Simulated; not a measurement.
Trend from Hf2+ to Rn2+: ionisation energy by Delta-SCF between NIST ground configurations, and size. Method: scalar-relativistic Kohn-Sham, PBE, spin-unpolarised, spherical densities, finite nucleus; Fermi nuclear charge, rms radius of each element as measured or else 0.836 A^(1/3) + 0.57 fm; computed with a radial shooting solver on a logarithmic mesh with Libxc functionals.

species,configuration,configuration of the ion,IE (eV),NIST (eV),kind,-e(HOMO) (eV),outermost,<r> outermost (bohr),r at 0.001 e/bohr^3 (bohr)
Hf2+,[Xe] 4f14 5d2,[Xe] 4f14 5d1,21.794,22.55,theory,16.705 (5d),5d,2.12,3.72
Ta2+,[Xe] 4f14 5d3,[Xe] 4f14 5d2,23.604,23,theory,18.312 (5d),5d,1.99,3.76
W2+,[Xe] 4f14 5d4,[Xe] 4f14 5d3,25.383,26.0,semi-emp.,19.882 (5d),5d,1.88,3.75
Re2+,[Xe] 4f14 5d5,[Xe] 4f14 5d4,27.129,27,theory,21.417 (5d),5d,1.78,3.72
Os2+,[Xe] 4f14 5d6,[Xe] 4f14 5d5,28.848,25,theory,22.924 (5d),5d,1.70,3.67
Ir2+,[Xe] 4f14 5d7,[Xe] 4f14 5d6,30.542,28,theory,24.410 (5d),5d,1.62,3.62
Pt2+,[Xe] 4f14 5d8,[Xe] 4f14 5d7,32.218,29,theory,25.879 (5d),5d,1.56,3.56
Au2+,[Xe] 4f14 5d9,[Xe] 4f14 5d8,33.878,30,theory,27.335 (5d),5d,1.50,3.51
Hg2+,[Xe] 4f14 5d10,[Xe] 4f14 5d9,35.527,34.49,exp.,28.783 (5d),5d,1.44,3.45
Tl2+,[Xe] 4f14 5d10 6s1,[Xe] 4f14 5d10,30.126,29.852,exp.,25.360 (6s),6s,2.27,3.61
Pb2+,[Hg],[Xe] 4f14 5d10 6s1,32.395,31.937,exp.,27.429 (6s),6s,2.18,3.68
Bi2+,[Hg] 6p1,[Hg],23.346,25.571,exp.,19.198 (6p),6p,2.62,3.93
Po2+,[Hg] 6p2,[Hg] 6p1,25.512,27,semi-emp.,21.160 (6p),6p,2.48,4.02
At2+,[Hg] 6p3,[Hg] 6p2,27.631,26.58,semi-emp.,23.077 (6p),6p,2.36,4.04
Rn2+,[Hg] 6p4,[Hg] 6p3,29.710,29,semi-emp.,24.959 (6p),6p,2.25,4.01

Reference values: NIST Atomic Spectra Database (exp. = measured, semi-emp. = semi-empirical, theory = theoretical value adopted there). Spin polarisation and multiplet splitting are left out, so open shells lie too high by an amount that depends on their filling. Spin-orbit splitting is averaged out at the scalar-relativistic level.

Beside tabulated values, note that spin-unpolarised runs miss the spin-polarisation part of the exchange energy of open shells, and scalar-relativistic runs lack spin-orbit coupling.

Time and hardware: 30 timed runs behind this needed 0.13 to 0.15 s of wall time each (median 0.14 s), on one thread (processor not recorded).
